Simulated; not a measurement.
Species: Po II. Configuration: [Hg] 6p3.

All-electron calculation, Dirac Kohn-Sham, PBE, spin-unpolarised, spherical densities, point nucleus; open shells are shared between the two j in proportion to 2j + 1. Program: a radial shooting solver on a logarithmic mesh with Libxc functionals.

Energy parts (eV):
| part | energy |
|---|---|
| total | -605382.72 |
| kinetic | 711595.73 |
| electron-nucleus | -1537220.49 |
| Hartree | 231313.22 |
| exchange-correlation | -11071.19 |

Orbitals (lengths in bohr, moments of r in powers of bohr):
| orbital | occ. | eigenvalue (eV) | <r^4> | <r> |
|---|---|---|---|---|
| 1s1/2 | 2 | -93123.00 | 3.131e-07 | 0.01553 |
| 2s1/2 | 2 | -16797.85 | 0.00004441 | 0.06464 |
| 2p1/2 | 2 | -16143.88 | 0.00002605 | 0.05291 |
| 2p3/2 | 4 | -13686.84 | 0.00004326 | 0.06208 |
| 3s1/2 | 2 | -4082.589 | 0.001597 | 0.1681 |
| 3p1/2 | 2 | -3787.424 | 0.001378 | 0.1587 |
| 3p3/2 | 4 | -3235.371 | 0.002000 | 0.1754 |
| 3d3/2 | 4 | -2754.685 | 0.001301 | 0.1521 |
| 3d5/2 | 6 | -2638.154 | 0.001452 | 0.1571 |
| 4s1/2 | 2 | -955.9307 | 0.03441 | 0.3698 |
| 4p1/2 | 2 | -827.0993 | 0.03604 | 0.3704 |
| 4p3/2 | 4 | -690.1451 | 0.05124 | 0.4052 |
| 4d3/2 | 4 | -481.3761 | 0.05787 | 0.4079 |
| 4d5/2 | 6 | -455.8306 | 0.06415 | 0.4189 |
| 4f5/2 | 6 | -184.3426 | 0.08917 | 0.4261 |
| 4f7/2 | 8 | -178.3656 | 0.09421 | 0.4321 |
| 5s1/2 | 2 | -179.8262 | 0.7713 | 0.8100 |
| 5p1/2 | 2 | -134.5234 | 1.014 | 0.8595 |
| 5p3/2 | 4 | -107.3896 | 1.503 | 0.9469 |
| 5d3/2 | 4 | -43.6599 | 3.809 | 1.151 |
| 5d5/2 | 6 | -40.2115 | 4.393 | 1.190 |
| 6s1/2 | 2 | -24.8784 | 31.49 | 2.019 |
| 6p1/2 | 1 | -15.0228 | 68.30 | 2.409 |
| 6p3/2 | 2 | -12.2138 | 110.8 | 2.718 |

The highest occupied level is 6p3/2 at -12.214 eV. For comparison, the ionisation energy in NIST's Atomic Spectra Database is 19 eV (semi-empirical). In exact Kohn-Sham theory the highest level is minus the ionisation energy, but local and semilocal functionals leave it too shallow, through self-interaction and a potential that decays too fast; potentials with the right tail come closer.

Beside tabulated values, note that spin-unpolarised runs miss the spin-polarisation part of the exchange energy of open shells.

Cost: the run behind this took 0.26 s on one thread (processor not recorded).
